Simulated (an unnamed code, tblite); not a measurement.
Removing and adding an electron: HfCp*Cl3 (C₁₀H₁₅Cl₃Hf). Total charge 0; singlet. Geometry: PBE-D4/def2-SVP. The unnamed code, gas phase; energy differences of separate SCF runs; the oxidised species was run as a doublet alone; the reduced species was run as a doublet alone.

```
atom   x (Å)   y (Å)   z (Å)
 Hf1  -0.462  -0.442  -1.749
  C2   2.744  -0.149  -0.199
  C3   1.265  -0.040   0.021
  C4   0.482   1.162  -0.088
  C5   0.986   2.502  -0.541
  C6  -0.854   0.866   0.355
  C7  -1.965   1.860   0.527
  C8  -0.903  -0.523   0.719
  C9  -2.082  -1.238   1.309
 C10   0.405  -1.084   0.510
 C11   0.819  -2.493   0.817
 H12   3.287   0.079   0.744
 H13   3.101   0.558  -0.972
 H14   3.043  -1.165  -0.519
 H15   0.180   3.109  -0.997
 H16   1.797   2.403  -1.289
 H17   1.396   3.081   0.315
 H18  -2.962   1.388   0.427
 H19  -1.914   2.319   1.538
 H20  -1.910   2.676  -0.219
 H21  -3.042  -0.803   0.968
 H22  -2.063  -1.166   2.419
 H23  -2.090  -2.312   1.041
 H24  -0.011  -3.208   0.661
 H25   1.147  -2.583   1.876
 H26   1.667  -2.820   0.183
Cl27  -1.879   1.175  -2.769
Cl28  -1.599  -2.530  -1.888
Cl29   1.415  -0.623  -3.199
```

In the def2 sets Hf takes a core potential; there is no spin–orbit coupling. The xTB rows come from tblite.

```
           level  −HOMO (eV)  vertical IE (eV)  −LUMO (eV)  vertical EA (eV)  HOMO–LUMO gap (eV)  IE − EA (eV)                       remarks
        GFN1-xTB       11.56             13.76        9.49              7.01                2.07          6.75                             –
        GFN2-xTB       10.22             12.43        8.44              6.40                1.78          6.02                             –
 PBE-D4/def2-SVP        6.01                 –        2.15             -0.06                3.86             –  HOMO above zero (-1 doublet)
PBE0-D4/def2-SVP        7.11              8.60        1.40              0.02                5.71          8.58  HOMO above zero (-1 doublet)
```

Run but left out: PBE-D4/def2-SVP (charge +1 doublet: an occupied level 0.01 eV above an empty one).   A HOMO above zero means that the electron is unbound at that level or that self-interaction error raises the level; the energy of removing that electron tells which. Raw xTB energy differences between charge states are shifted by several eV; the methods need an empirical correction for them. Sets without diffuse functions give affinities that are too small. A negative affinity means that the extra electron isn't bound; its size then hangs on the basis.

Wall-clock times with 29 atoms in the input: PBE-D4/def2-SVP single point in the unnamed code (2 runs), 13 to 62 s each on 4 threads; PBE0-D4/def2-SVP single point in the unnamed code (3 runs), 23 s to 2.1 min each on 4 threads. They ran on Arm Neoverse V1. The hosts were shared with other jobs. The unnamed code was a development build.
